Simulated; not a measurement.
The numbers below are computed, except where a source is named.
Bk62+, 35 electrons, occupied as [Ar] 3d10 4s2 4p4 7d1 (not the ground configuration). Level of theory: scalar-relativistic Kohn-Sham, PBE, spin-polarised, spherical densities, finite nucleus; open shells are filled with parallel spins first (spin-orbit coupling, left out, can overturn this in heavy ions); Fermi nuclear charge, rms radius 5.82 fm (estimated from 0.836 A^(1/3) + 0.57 fm) (a radial shooting solver on a logarithmic mesh with Libxc functionals).

Radial electron density D(r) = 4 pi r^2 rho(r):

| r (bohr) | D(r) (e/bohr) | spin D(r) |
|---|---|---|
| 0.002365 | 75.76 | 0.00642 |
| 0.003104 | 96.10 | 0.0161 |
| 0.004107 | 117.0 | 0.0392 |
| 0.00539 | 133.7 | 0.0888 |
| 0.007132 | 142.3 | 0.196 |
| 0.009362 | 139.9 | 0.401 |
| 0.01229 | 130.0 | 0.759 |
| 0.01626 | 123.9 | 1.31 |
| 0.02134 | 136.2 | 1.90 |
| 0.02824 | 167.6 | 2.14 |
| 0.03706 | 189.9 | 1.55 |
| 0.04904 | 174.4 | 0.411 |
| 0.06437 | 143.1 | 0.632 |
| 0.08517 | 149.6 | 3.19 |
| 0.1118 | 169.9 | 3.86 |
| 0.1479 | 127.2 | 0.554 |
| 0.1942 | 63.66 | 2.70 |
| 0.2569 | 40.67 | 9.70 |
| 0.3372 | 22.97 | 7.97 |
| 0.4461 | 4.660 | 1.90 |
| 0.5856 | 0.7845 | 0.642 |
| 0.7748 | 0.1905 | 0.189 |
| 1.017 | 1.328 | 1.33 |
| 1.346 | 0.9543 | 0.954 |
| 1.766 | 0.03744 | 0.0374 |

D(r) has 5 maxima, at r = 0.00766, 0.0386, 0.110, 0.645, 1.13 bohr, and minima at 0.0159, 0.0714, 0.563 bohr, inside which lie 1.82, 10.79, 34.10 electrons.

Timing: the calculation behind this took 0.25 s (wall time) on one thread (processor not recorded).
